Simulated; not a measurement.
Reactions of GaH₄NSe, SMILES `[NH2][GaH][SeH]`.

Isolated molecules relaxed with PBE0-D4/def2-TZVP; ΔE leaves out vibrations. CCSD(T)/CBS is the MP2 limit (def2-TZVPP, def2-QZVPP) plus CCSD(T) − MP2 in def2-TZVPP, frozen cores. This one scheme is used for every species. Elements past krypton have def2 core potentials. For Ga, Ge, Se, Te outer-core shells are correlated without core-valence functions, which leaves a few kJ/mol of doubt a bond. Scalar relativity is left out up to krypton. One conformer a species, not always the lowest.

Problem. Order these by ΔE at CCSD(T)/CBS, lowest first. (Estimate.)
A. `[NH2][GaH][SeH]` + `ClC[SiH2][TeH]` → `[NH2][GaH][CH2]Cl` + `[SeH][SiH2][TeH]`
B. `[NH2][GaH][SeH]` + `C=N` → `N=[CH][GaH][NH2]` + H₂Se
C. `[NH2][GaH][SeH]` + `O=CO[SiH3]` → `O=C([SeH])O[SiH3]` + `[NH2][GaH2]`
D. `[NH2][GaH][SeH]` + `OC(S)S` → `OC(S)(S)[SeH]` + `[NH2][GaH2]`
E. `[NH2][GaH][SeH]` + `C#[C][GeH2][SiH3]` → `C#[C][GeH2][GaH][NH2]` + `[SiH3][SeH]`
F. `[NH2][GaH][SeH]` + `CC(F)[SiH2]N` → `C[CH](F)[GaH][NH2]` + `N[SiH2][SeH]`
G. `[NH2][GaH][SeH]` + `OCF` → `OC(F)[SeH]` + `[NH2][GaH2]`
H. `[NH2][GaH][SeH]` + `F[SiH2]F` → `[GaH2][SeH]` + `N[SiH](F)F`

Solution. H (-7.3 kcal/mol), E (+5.8 kcal/mol), F (+10.8 kcal/mol), A (+12.8 kcal/mol), B (+29.2 kcal/mol), C (+32.0 kcal/mol), G (+36.8 kcal/mol), D (+38.9 kcal/mol).

Largest T1 diagnostic: 0.016, for `O=CO[SiH3]`.

Wall times of runs on species here: PBE0-D4/def2-TZVP vibrational analysis (17 runs), 4.1 s to 8.5 min each. They ran on 2 to 4 threads of various AMD EPYC, Arm Neoverse and Intel Xeon processors (where recorded), plus one NVIDIA H100 GPU for one of the runs. Some shared hosts and GPUs; development build.
